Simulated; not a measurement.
All-electron atom: At58+ in [Ar] 3d9. Calculated with a radial shooting solver on a logarithmic mesh with Libxc functionals: Dirac Kohn-Sham, LDA (Slater exchange, Perdew-Wang correlation), spin-unpolarised, spherical densities, finite nucleus; open shells are shared between the two j in proportion to 2j + 1; Fermi nuclear charge, rms radius 5.5391 fm.

Normalised radial functions P(r) = r R(r) (large component), r in bohr:

```
   r/bohr * 2p3/2, o 3s1/2, + 3p1/2 (the largest magnitude, 3.89, reaches the edge; | marks zero, & curves that meet)
0.0006627                             & o
0.0008225                             &  o
 0.001021                             &  o
 0.001267                             *+  o
 0.001572                             *+  o
 0.001952                             *+   o
 0.002422                             |&   o
 0.003006                             |&    o
 0.003731                             |*+    o
 0.004668                             | &    o
 0.005793                             |  &   o
  0.00719                             |   &  o
 0.008923                             |    & o
  0.01107                             |    o+*
  0.01374                             |  o    + *
  0.01706                             |o       +   *
  0.02117                          o  |          +     *
  0.02628                       o     |          +         *
  0.03287                   o         |          +            *
   0.0408                  o          |         +                *
  0.05063                  o          |     +                    *
  0.06284                       o     |+                       *
  0.07799                       +     |o                   *
   0.0968                +            |        o     *
   0.1201           +                 |        *       o
   0.1491          +                  |    *              o
   0.1851             +               | *              o
   0.2315                  +          *           o
   0.2873                        +    *     o
   0.3566                           + * o
   0.4426                             &o
   0.5493                             &
```

2p3/2: eigenvalue -17604.2 eV, 0 radial nodes, <r> = 0.0610 bohr, 90 % of the charge inside 0.0990 bohr. 3s1/2: eigenvalue -7519.7 eV, 2 radial nodes at r = 0.0180, 0.0765 bohr, <r> = 0.161 bohr, 90 % of the charge inside 0.237 bohr. 3p1/2: eigenvalue -7245.9 eV, 1 radial node at r = 0.0642 bohr, <r> = 0.152 bohr, 90 % of the charge inside 0.228 bohr.

The run behind this took 0.06 s of wall time on one thread (processor not recorded).
